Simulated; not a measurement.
Isolated molecules relaxed with PBE0-D4/def2-TZVP; ΔE leaves out vibrations. CBS: MP2 limit from def2 TZ/QZ plus the TZ coupled-cluster correction, frozen cores. This one scheme is used for every species. DFT in def2-TZVPP.

Consider the ligand exchange at a B–C bond: `BC1[SiH2][SiH2]1` + HCl → `BCl` + `C1[SiH2][SiH2]1`.

```json
{"level": "BLYP-D4", "ΔE (kJ/mol)": "-39.0"}
{"level": "BLYP", "ΔE (kJ/mol)": "-48.2"}
{"level": "r2SCANh", "ΔE (kJ/mol)": "-37.7"}
{"level": "HF/def2-SVP", "ΔE (kJ/mol)": "-64.2"}
```

(1) What does CCSD(T)/CBS give? (An estimate is asked.)

Largest T1 diagnostic among the species: 0.014.

Results:

(1) Computed: -34.9 kJ/mol. The listed levels differ from it by -4.1, -13.3, -2.8, -29.3 kJ/mol.

At CCSD(T), def2-SVP lies −13.2 kJ/mol from the extrapolated value and def2-TZVPP −1.5 kJ/mol. In def2-TZVPP, CCSD(T) changes the Hartree–Fock value by +22.6 kJ/mol (the triples alone add +3.1 kJ/mol) and MP2 changes it by +24.5 kJ/mol. The D4 term adds +7.2 kJ/mol with B3LYP and +3.9 kJ/mol with PBE0; it sums over pairs of atoms, weighted by their polarisabilities, and B3LYP, whose exchange is more repulsive, gets the larger term.

B3LYP here is the variant with VWN-RPA as its local correlation; programs differ in this.

CCSD(T)/CBS has its own doubt, a few kJ/mol and more with outer-core shells, so smaller differences from it don't rank the levels.

Wall times of runs on species here (2 to 11 atoms): CCSD(T)/def2-SVP single point (4 runs), 0.1 to 3.7 s each; PBE0-D4/def2-TZVPP single point (4 runs), 0.2 to 4.5 s each; PBE0-D4/def2-TZVP relaxation (4 runs), 0.65 to 51 s each; PBE0-D4/def2-TZVP vibrational analysis (4 runs), 1.5 s to 3.1 min each. They ran on 2 threads of AMD EPYC 7B13 or Arm Neoverse V2 (where recorded). Some hosts were shared, so the times are rough. The program was a development build.
